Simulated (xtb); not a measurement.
CH₃OS, charge -1, singlet, geometry from GFN2-xTB (a state made from the parent by changing its charge), atoms displaced at random by about 0.05 Å a coordinate.

Input for xtb:
```
$ xtb mol.xyz --gfn 1 --chrg -1 --opt --json

# file mol.xyz
6

C     -1.46689710     0.44658587     0.06571409
S      0.20415641    -0.39432126    -0.31071009
O      1.25829656     0.57593660     0.18432123
H     -1.53984517     0.55670386     1.17021181
H     -2.16770728    -0.37104038    -0.17968289
H     -1.45992873     1.19404588    -0.54042936
```

Task: Predict the total energy at the end of the optimisation from xtb 6.7.1 with GFN1-xTB.

Result: -12.2780 Eh

Task: Predict the HOMO-LUMO gap from GFN1-xTB.

Result: 3.57 eV
